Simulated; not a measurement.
Valence configurations of Fr I (all share [Rn]). All-electron calculation, Dirac Kohn-Sham, PBEsol, spin-unpolarised, spherical densities, point nucleus; open shells fill j = l - 1/2 first. Program: a radial shooting solver on a logarithmic mesh with Libxc functionals. Energies are relative to 7s1; eigenvalues in eV.

valence      E (eV)  e(5f5/2)  e(6d3/2)  e(7p1/2)  e(7s1/2)
7s1           0.000         -         -         -    -2.174
5f1           3.067    -0.426         -         -         -
6d1           1.875         -    -0.597         -         -
7p1           1.437         -         -    -1.308         -
6d0.5 7s0.5   0.948         -    -0.430         -    -2.308

NIST lists [Rn] 7s1 as the ground configuration; this level of theory agrees among the configurations tried. The energies are those of spherical spin-averaged densities, not of single terms.

Time and hardware: 5 timed runs behind this took 0.16 to 0.2 s of wall time each (median 0.19 s), on one thread (processor not recorded).
